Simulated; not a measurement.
An input meant for Ni(CO)4 (NiC4O4) (charge 0, singlet; atoms displaced at random, 0.08 Å in each coordinate).

```yaml
crystal:
  periodic: [false, false, false]
  atoms:
    - {symbol: Xx, position_ang: [0.085320, 0.023932, -0.119803]}
    - {symbol: C, position_ang: [0.088288, 0.037378, 1.775309]}
    - {symbol: O, position_ang: [-0.015424, -0.213762, 3.012625]}
    - {symbol: C, position_ang: [1.652950, -0.002363, -0.526148]}
    - {symbol: O, position_ang: [2.722428, -0.027311, -0.978590]}
    - {symbol: C, position_ang: [-0.860861, 1.594865, -0.561724]}
    - {symbol: O, position_ang: [-1.424379, 2.556246, -0.974515]}
    - {symbol: C, position_ang: [-0.775638, -1.392719, -0.524350]}
    - {symbol: O, position_ang: [-1.455015, -2.424015, -1.038813]}
basis:
  gaussian: {orbitals: aug-cc-pVDZ, final_grid: {core_spheres: 20, valence_spheres: 16, degree: 47}}
hamiltonian: {xc: {name: B97}, pseudopotentials: {relativity: scalar}}
```

```sh
$ dft run in.yaml --threads 4 --pin off --events-out ev --progress --plain --max-ram 8704MiB
```

Output, abridged:

```
Error: YAML parse error: error: line 4 column 16: `Xx` is not an element symbol (H … Og, case-exact)
 --> <input>:4:16
  |
2 |   periodic: [false, false, false]
3 |   atoms:
4 |     - {symbol: Xx, position_ang: [0.085320, 0.023932, -0.119803]}
  |                ^ `Xx` is not an element symbol (H … Og, case-exact)
5 |     - {symbol: C, position_ang: [0.088288, 0.037378, 1.775309]}
6 |     - {symbol: O, position_ang: [-0.015424, -0.213762, 3.012625]}
  |
```

What is wrong with this run?

An element symbol is wrong. The program refused the input.

The run behind this (9 atoms in its input) lasted 0.05 s of wall time on 4 threads of AMD EPYC 9R45. The host was shared with other jobs. The program was a development build.
